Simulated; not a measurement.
Results of a calculation; reference values are marked as such.
Species: Zr4+. Configuration: [Ar] 3d10 4s2 4p5.5 4d0.5 (fractional occupations, a model configuration). Level of theory: scalar-relativistic Kohn-Sham, PBE, spin-unpolarised, spherical densities, finite nucleus; Fermi nuclear charge, rms radius 4.2694 fm (a radial shooting solver on a logarithmic mesh with Libxc functionals).

Normalised radial functions P(r) = r R(r), r in bohr:

r              3p      3d       4d
0.002797   0.0068  0.0000   0.0000
0.003672   0.0111  0.0001   0.0000
0.004781   0.0179  0.0002   0.0001
0.006225   0.0288  0.0003   0.0001
0.008171   0.0467  0.0007   0.0002
0.01064    0.0738  0.0015   0.0005
0.01397    0.1169  0.0033   0.0010
0.01819    0.1792  0.0067   0.0022
0.02368    0.2683  0.0137   0.0044
0.03108    0.3926  0.0279   0.0090
0.04047    0.5429  0.0545   0.0175
0.05312    0.7106  0.1050   0.0336
0.06917    0.8444  0.1906   0.0608
0.09007    0.8796  0.3293   0.1047
0.1182     0.7199  0.5423   0.1710
0.154      0.3085  0.8152   0.2534
0.2021    -0.3505  1.1278   0.3405
0.2631    -1.0446  1.3848   0.3940
0.3426    -1.5211  1.4974   0.3726
0.4497    -1.5668  1.3897   0.2328
0.5856    -1.2055  1.0866  -0.0201
0.7686    -0.6762  0.6839  -0.3520
1.001     -0.2756  0.3428  -0.6517
1.303     -0.0754  0.1280  -0.8209
1.711     -0.0117  0.0312  -0.7872
2.228     -0.0010  0.0049  -0.5854
2.924     0.0000  0.0004  -0.3215
3.807     0.0000  0.0000  -0.1238
4.957     0.0000  0.0000  -0.0297

3p: eigenvalue -362.14 eV, 1 radial node at r = 0.176 bohr, <r> = 0.462 bohr, 90 % of the charge inside 0.699 bohr. 3d: eigenvalue -219.21 eV, 0 radial nodes, <r> = 0.452 bohr, 90 % of the charge inside 0.726 bohr. 4d: eigenvalue -41.123 eV, 1 radial node at r = 0.575 bohr, <r> = 1.69 bohr, 90 % of the charge inside 2.57 bohr.

Cost: the run behind this took 0.09 s on one thread (processor not recorded).
